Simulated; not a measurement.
**Ligand exchange: GaH2(CH3) + CHBr2I → GaH2I + C2H4Br2**

Species: GaH2(CH3), singlet; CHBr2I (dibromoiodomethane) `BrC(Br)I`, singlet; GaH2I `[GaH2][I]`, singlet; C2H4Br2 (1,1-dibromoethane) `CC(Br)Br`, singlet. The partners trade CH3 for I: Ga–CH3 and C–I bonds give way to Ga–I and C–CH3.

Shapes, held fixed at every level: PBE0-D4/def2-TZVP. Programs: an electronic-structure code. Electronic energies: no zero-point or thermal term.

```json
{"level": "SPW92/def2-TZVPP", "kind": "LDA", "ΔE (kJ/mol)": "-194.1", "less CCSD(T)/def2-TZVPP": "+1.8", "core time (sum over the molecules)": "11 s"}
{"level": "PBE0-D4/def2-TZVPP", "kind": "global hybrid", "ΔE (kJ/mol)": "-201.0", "less CCSD(T)/def2-TZVPP": "-5.1", "core time (sum over the molecules)": "28 s"}
{"level": "r2SCAN0-D4/def2-TZVPP", "kind": "global hybrid", "ΔE (kJ/mol)": "-210.1", "less CCSD(T)/def2-TZVPP": "-14.2", "core time (sum over the molecules)": "50 s"}
{"level": "wB97X-V/def2-TZVPP", "kind": "range-separated hybrid", "ΔE (kJ/mol)": "-199.9", "less CCSD(T)/def2-TZVPP": "-4.0", "core time (sum over the molecules)": "74 s"}
{"level": "MP2/def2-SVP", "kind": "perturbation theory", "ΔE (kJ/mol)": "-218.2", "less CCSD(T)/def2-TZVPP": "-22.3", "core time (sum over the molecules)": "–"}
{"level": "MP2/def2-TZVPP", "kind": "perturbation theory", "ΔE (kJ/mol)": "-192.9", "less CCSD(T)/def2-TZVPP": "+3.0", "core time (sum over the molecules)": "–"}
{"level": "CCSD(T)/def2-SVP", "kind": "coupled cluster or CI", "ΔE (kJ/mol)": "-220.8", "less CCSD(T)/def2-TZVPP": "-24.9", "core time (sum over the molecules)": "55 s"}
{"level": "CCSD(T)/def2-TZVPP", "kind": "coupled cluster or CI", "ΔE (kJ/mol)": "-195.9", "less CCSD(T)/def2-TZVPP": "0.0", "core time (sum over the molecules)": "13 min"}
```

The highest level, CCSD(T)/def2-TZVPP, gives ΔE = -195.9 kJ/mol; the levels span -220.8 to -192.9. The column of differences is taken from that level and isn't an error. No measured value is set beside it here. For atoms past krypton def2 sets carry core potentials with scalar relativity. Relativity is left out for Br, Ga unless named. Correlated rows may include outer-core shells of Br, Ga, I, which these sets cover unevenly. Core time is wall time times threads, on shared x86 and Arm servers, and rough.

Run times: 27 timed runs behind this (inputs of 4 to 8 atoms) took 0.6 s to 2.3 min of wall time each (median 3.6 s), on 2 to 4 threads of Arm Neoverse V2 (where recorded). For example: PBE0-D4/def2-TZVPP single point (4 runs), 1.1 to 3.1 s each; CCSD(T)/def2-SVP single point (4 runs), 1.4 to 8.5 s each; r2SCAN0-D4/def2-TZVPP single point (4 runs), 2 to 5.5 s each; wB97X-V/def2-TZVPP single point (4 runs), 3.4 to 7.5 s each; CCSD(T)/def2-TZVPP single point (4 runs), 11 s to 2.3 min each; PBE0-D4/def2-TZVP vibrational analysis (3 runs), 29 s to 1.9 min each. This isn't a like-for-like benchmark. Some hosts were shared, so the times are rough. The program was a development build.
